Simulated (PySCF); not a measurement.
## Structure revision by computed shifts

A compound C$_{4}$H$_{10}$NPSi gives the data below (simulated from a calculation) and was assigned the structure `C=CC(=C)[Si@@H](N)P`.

¹³C{¹H} NMR (computed): δ 182.4 (CH), 141.5 (CH), 124.5 (CH2), 50.4 (CH2).

¹H NMR (500 MHz, computed): δ 8.72 (m, 1H), 6.24 (m, 1H), 5.59 (m, 1H), 5.55 (m, 2H), 5.31 (m, 1H), 3.12 (m, 2H), 1.19 (m, 2H).

Level of theory: GIAO PBE0/pcSseg-1 shieldings, structure optimised with GFN2-xTB, in PySCF 2.14.0 with density-fitted response routines (averaged over atoms made equivalent by symmetry, fast rotation or ring inversion, non-relativistic Hamiltonian, single conformer, in vacuum).

References, each an isolated molecule treated in the same way: ¹H (σref 31.72), ¹³C (σref 186.93) vs TMS.

(1) Compare with the shifts computed for the proposed structure, pairing carbons in order of shift.

(2) Which isomer fits?

Answers

(1) Numbering as in the mapped SMILES `[CH2:1]=[CH:2][C:3](=[CH2:4])[Si@@H:5]([NH2:6])[PH2:7]`. Each H is labelled by its parent atom.

```
atom  computed for proposal  given list  difference
  C3                  153.9       182.4       -28.5
  C2                  150.2       141.5        +8.7
  C4                  139.9       124.5       +15.4
  C1                  122.8        50.4       +72.4
```

The rms difference is 39.9 ppm and the largest +72.4 ppm at C1 (terminal =CH2 carbon). The carbon types in order of shift don't match either: C, CH, CH2, CH2 for the proposal against CH, CH, CH2, CH2 in the data. The proposal doesn't fit.

(2) `C=CC/C=N/[SiH2]P`.

1. δC 182.4: C=N carbon.
2. δC 141.5: alkene CH; an sp2 carbon of a C=C bond.
3. δC 124.5: terminal =CH2 carbon; the olefinic region.
4. δH 8.72: hydrogen on a C=N carbon.

This is the structure that produced the data.

Splittings by ³¹P in the carbon and heteronuclear signals aren't shown, as no couplings were computed. Shifts are as computed. Against solution values, carbons near 30 ppm lie about +3 ppm off and those near 130 ppm about +5 ppm. Of 1309 compounds with measured shifts, 239 miss one by over three times the rms of a fit or turn the order of signals round; such compounds aren't used in these exercises. No couplings were computed; multiplicities are counted from neighbouring protons, with m where these are inequivalent, close in shift, in a saturated or five-membered ring or joined by F or P, and br s for small geminal =CH2 splittings.

Timing: of two timed runs behind this (PBE0/pcSseg-1 NMR shielding; inputs of 17 atoms), the shorter needed 34 s of wall time and the longer 50 s, on one thread of Arm Neoverse N1 or Arm Neoverse V1. The hosts were shared with other jobs.
